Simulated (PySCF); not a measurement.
Species: C4H10N2OSi2.
Numbering: `[N:1]#[C:2][CH2:3][O:4][Si@H:5]1[CH2:6][CH2:7][SiH2:8][NH:9]1` (hydrogens: H10, H11 on C3; H12 on Si5; H13, H14 on C6; H15, H16 on C7; H17, H18 on Si8; H19 on N9)

Computed with PySCF at PBE0/pcSseg-1, non-relativistic, on one gas-phase PBE0-D3(BJ)/def2-SVP geometry that isn't relaxed in the solvent. The solvent is an IEF-PCM continuum (Bondi radii, 1.10 Å for H, scaled by 1.2). Specific hydrogen bonds and non-electrostatic terms are outside this model.

Gas phase at PBE0/pcSseg-1: HOMO -7.72 eV, LUMO 0.08 eV, dipole 4.45 D.

Task: What does the continuum do to the energy, the frontier levels and the dipole at PBE0/pcSseg-1 in cyclohexane?

Result: 
```
    solvent      ε  E(solvent) − E(gas) (kcal/mol)  polarisation term (kcal/mol)  distortion of the solute (kcal/mol)  HOMO (eV)  LUMO (eV)  dipole (D)
cyclohexane  2.017                           -3.39                         -3.64                                 0.25      -7.58       0.10        4.86
```

The first energy column is the sum of the next two and covers electrostatics alone.

Task: Which radius a makes the point-dipole formula ΔE = −[(ε − 1)/(2ε + 1)]·μ²/a³ give the value in cyclohexane, with the gas-phase dipole?

Result: μ = 1.750 au and |ΔE| = 0.00540 Eh give a = 2.57 Å; the farthest nucleus lies 4.97 Å from the centroid of the nuclei, so such a sphere wouldn't even hold the nuclei. The formula assumes a rigid point dipole at the centre of a sphere.

Task: Which Mulliken charges (PBE0/pcSseg-1) respond most in cyclohexane (means over atoms taken as equivalent)?

Result: 
```csv
atoms,environment,gas (e),solvent (e),change
N1,nitrile nitrogen,-0.248,-0.281,-0.033
C2,nitrile carbon,+0.044,+0.056,+0.012
H10,methylene hydrogen,+0.142,+0.153,+0.011
H11,methylene hydrogen,+0.159,+0.170,+0.011
H19,N–H hydrogen,+0.218,+0.227,+0.009
O4,silyl ether oxygen,-0.635,-0.644,-0.009
H18,Si–H hydrogen,-0.101,-0.109,-0.008
Si8,SiH2 silicon,+0.766,+0.772,+0.006
H17,Si–H hydrogen,-0.106,-0.111,-0.005
C3,sp3 carbon bound to oxygen,+0.127,+0.131,+0.004
H16,methylene hydrogen,+0.152,+0.156,+0.004
H12,Si–H hydrogen,-0.125,-0.128,-0.003
```

Task: How do the nuclear quadrupole coupling constants eQVzz/h respond in cyclohexane?

Result: 
```
  nucleus  Q (barn)  gas (MHz)  solvent (MHz)  η gas  η solvent
14N at N1   0.02044      -4.63          -4.48   0.16       0.17
17O at O4   -0.0256     -11.17         -11.17   0.34       0.34
14N at N9   0.02044      -3.36          -3.30   0.49       0.47
```

The run took 35 s of wall time on Arm Neoverse V2, one thread, shared host, and the process peaked at 1.3 GiB of memory. This is the whole shielding run at PBE0/pcSseg-1 in cyclohexane, SCF included.
